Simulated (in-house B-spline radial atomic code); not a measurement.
LDA VWN5 excitations of neutral radium

Method: LDA VWN5. Computed with an all-electron radial atomic-structure program (B-spline basis): linear response of the closed shell [Rn] 7s2 with the functional's adiabatic kernel; scalar-relativistic (spin-free one-electron X2C), finite nucleus, no spin-orbit coupling, no double excitations, S, P, D and F terms only; shells from n = 5 respond.

Spin-orbit coupling is strong here, so these LS terms don't match observed levels.

Command:
```bash
python run_td.py task.json out
```
Settings (radii: box in bohr, nucleus in fm):
```
Z                        88
electrons                88
configuration            [Rn] 7s2
hamiltonian              x2c
method                   lda,vwn
box_radius               8
wall_radius              8
rms_radius               5.7211
intervals                67
```

Run time, properties included: 1.3 s on 1 thread of Arm Neoverse N1, with other jobs on the host.

Confined states, up to the first strongly mixed one, which can leave gaps near the end. Labels give the largest channel, * marks a mixed state, and oscillator strengths are full-response dipole values. Semilocal kernels can invert the small singlet-triplet splittings of Rydberg terms. Energies in eV:

```csv
state,full response,Tamm-Dancoff,oscillator strength
7s → 6d 3D,1.517,1.578,-
7s → 6d 1D,2.260,2.304,-
7s → 7p 3P,2.920,2.957,-
7s → 7p 1P,4.158,4.352,2.25
7s → 5f 3F,5.857,5.872,-
7s → 5f 1F,?,?,-
7s → 7d 1D,9.370,9.378,-
7s → 7d 3D,9.414,9.420,-
7s → 8s 3S,9.830,9.837,-
7s → 6f 1F,10.266,10.275,-
7s → 6f 3F,10.323,10.329,-
7s → 8s 1S,10.334,10.366,-
7s → 8p 3P,14.287,14.299,-
7s → 8p 1P,14.363,14.376,0.326
6p → 6d 3P,14.948,14.965,-
6p → 6d 3F,?,?,-
```

(1) Where does 7s → 5f 1F lie?

(2) Where does 6p → 6d 3F lie?

(3) How large is the singlet-triplet splitting of 7s → 6d (D terms) in Tamm-Dancoff?

(4) What polarisabilities and dispersion coefficient does the method give?

Results:

(1) At 6.083 eV in full response, 6.087 eV in Tamm-Dancoff.

(2) At 15.074 eV in full response, 15.090 eV in Tamm-Dancoff.

(3) 0.726 eV, from the unrounded values.

(4) Dipole 110.9 bohr³, quadrupole 2715 bohr⁵, C6 1722 hartree·bohr⁶ for two such species.
